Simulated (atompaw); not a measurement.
Pseudopotential generation for Cf (Z = 98): PAW (atompaw), PBE, scalar-relativistic.

```json
{
  "Element": "Cf (Z = 98)",
  "Generator": "atompaw 4.2.0.5",
  "Type": "PAW",
  "Functional": "PBE",
  "Relativity": "scalar-relativistic",
  "Frozen core": "[Xe] 4f14 5d10 5f9",
  "Valence charge": "11",
  "Reference configuration": "6s2 6p6 6d2 7s1 7p0",
  "Partial waves": "6s (bound): rc 2.30 bohr; 7s (bound): rc 2.40 bohr; 6p (bound): rc 2.35 bohr; 7p (bound, empty): rc 3.00 bohr; 6d (bound): rc 3.00 bohr; 6d channel at 3.85 Ry: rc 3.00 bohr",
  "Local potential": "bessel scheme, radius 2.95 bohr",
  "Core correction": "smooth core density matched at 2.65 bohr",
  "Augmentation charge": "sinc compensation charge, radius 2.70 bohr; PAW radius 3.00 bohr; waves and projectors: custom rrkj gramschmidtortho"
}
```

All-electron outer shells of the reference configuration (PBE, scalar-relativistic, ld1.x):

| shell | level (eV) | outermost node (bohr) | outermost maximum (bohr) |
| --- | --- | --- | --- |
| 5d | -131.05 | 0.39 | 0.71 |
| 6s | -59.45 | 0.69 | 1.18 |
| 6p | -26.50 | 0.79 | 1.42 |
| 5f | -7.68 | 0.38 | 0.86 |
| 7s | -4.50 | 1.54 | 3.17 |
| 6d | -1.53 | 0.94 | 2.23 |
| 7p | -1.09 | 2.01 | 4.90 |

(1) Estimate the cutoffs (Ry, on a coarse ladder) from which the occupation-weighted sum of valence levels, in a spherical-Bessel basis at the reference potential, stays within 10 and 1 mRy of its value at 400 Ry.

(2) Does the potential have ghost states?

(3) Is the overlap operator S = 1 + Σ q|β⟩⟨β| positive definite (Bessel basis up to 400 Ry)?

Answers

(1) 15 Ry and 25 Ry.

(2) No extra level below or beside the all-electron valence levels (s, p, d, f tested).

(3) Yes: its lowest eigenvalue is 0.07 (p channel).

The atompaw run behind this took 12 s (wall time) on one thread (processor not recorded).
